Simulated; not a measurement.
Neutral rhodium, 45 electrons, occupied as [Kr] 4d8 5s1.

Calculated with a radial shooting solver on a logarithmic mesh with Libxc functionals: scalar-relativistic Kohn-Sham, PBE, spin-polarised, spherical densities, finite nucleus; open shells are filled with parallel spins first (spin-orbit coupling, left out, can overturn this in heavy ions); Fermi nuclear charge, rms radius 4.4945 fm.

Energy parts (hartree):
| part | energy |
|---|---|
| total | -4784.06951 |
| kinetic | 4954.46685 |
| electron-nucleus | -11547.73108 |
| Hartree | 1947.73528 |
| exchange-correlation | -138.54056 |

Orbitals (lengths in bohr, moments of r in powers of bohr; r(max) is where P^2 peaks):
| orbital | occ. | eigenvalue (hartree) | <1/r> | <r> | r(max) | <r^4> |
|---|---|---|---|---|---|---|
| 1s up | 1 | -846.6227 | 47.05 | 0.03263 | 0.02118 | 5.366e-06 |
| 1s down | 1 | -846.6222 | 47.05 | 0.03263 | 0.02118 | 5.366e-06 |
| 2s up | 1 | -122.7408 | 10.65 | 0.1419 | 0.1198 | 0.0009693 |
| 2s down | 1 | -122.7302 | 10.65 | 0.1419 | 0.1198 | 0.0009692 |
| 2p up | 3 | -110.0007 | 10.32 | 0.1237 | 0.09576 | 0.0006944 |
| 2p down | 3 | -109.9926 | 10.32 | 0.1237 | 0.09576 | 0.0006943 |
| 3s up | 1 | -21.93042 | 3.710 | 0.3907 | 0.3514 | 0.04694 |
| 3s down | 1 | -21.92464 | 3.710 | 0.3906 | 0.3515 | 0.04690 |
| 3p up | 3 | -17.74225 | 3.534 | 0.3905 | 0.3447 | 0.05078 |
| 3p down | 3 | -17.73570 | 3.534 | 0.3905 | 0.3447 | 0.05072 |
| 3d up | 5 | -11.04635 | 3.307 | 0.3704 | 0.2914 | 0.05101 |
| 3d down | 5 | -11.03644 | 3.307 | 0.3703 | 0.2915 | 0.05090 |
| 4s up | 1 | -3.04899 | 1.399 | 0.9811 | 0.8820 | 1.803 |
| 4s down | 1 | -3.00188 | 1.402 | 0.9793 | 0.8808 | 1.790 |
| 4p up | 3 | -1.87186 | 1.249 | 1.083 | 0.9451 | 2.896 |
| 4p down | 3 | -1.82160 | 1.253 | 1.081 | 0.9436 | 2.870 |
| 4d up | 5 | -0.23961 | 0.8642 | 1.589 | 1.148 | 22.94 |
| 4d down | 3 | -0.18432 | 0.8639 | 1.598 | 1.144 | 25.02 |
| 5s up | 1 | -0.17498 | 0.3956 | 3.239 | 2.626 | 254.0 |
| 5s down | 0 | -0.13018 | 0.3806 | 3.373 | 2.682 | 311.6 |

The highest occupied level is 5s up at -4.762 eV. The density falls to 0.001 e/bohr^3 at r = 4.39 bohr. Summed over all electrons, <r^2> = 51.00 bohr^2, which gives a Langevin (diamagnetic) susceptibility term of -40.4 x 10^-6 cm^3/mol. Spin moment in Bohr magnetons: 3. The electron density at the nucleus is 1.238e+05 e/bohr^3 (large components only). For comparison, the ionisation energy in NIST's Atomic Spectra Database is 7.459 eV (measured). In exact Kohn-Sham theory the highest level is minus the ionisation energy, but local and semilocal functionals leave it too shallow, through self-interaction and a potential that decays too fast; potentials with the right tail come closer.

The calculation behind this needed 0.22 s of wall time on one thread (processor not recorded).
